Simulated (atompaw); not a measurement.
LDA (PW92) PAW (atompaw) dataset for carbon, scalar-relativistic all-electron reference.

atompaw 4.2.0.5 input, output lines left out:

```
C 6
LDA-PW scalarrelativistic loggrid 1500 logderivrange -4 5 226
2 2 0 0 0 0
2 1 1
0 0 0
c
v
v
2
1.90 1.80 1.30 1.20
y
-1.5
n
y
1.35
n
y
0.2
n
custom rrkj gramschmidtortho besselshape
bessel
1.35
1.90
1.90
1.90
1.90
```

Results:

* Cutoffs needed: 15 Ry and 21 Ry (the cutoffs (Ry, on a coarse ladder) from which the occupation-weighted sum of valence levels, in a spherical-Bessel basis at the reference potential, stays within 10 and 1 mRy of its value at 400 Ry)
* Ghost test: no extra level below or beside the all-electron valence levels (s, p, d, f tested) (spherical-Bessel basis up to 400 Ry, 20 bohr box)
* Lowest eigenvalue of the overlap operator: 0.26 (s channel)
* Overlap eigenvalues printed by atompaw (projector basis): 0.372, 0.522, 0.697, 2.7, 17.9
* Share of each valence orbital outside the PAW sphere: 2s 21 %, 2p 25 %

Generation and tests took about 0.43 s on one core of a shared server CPU.
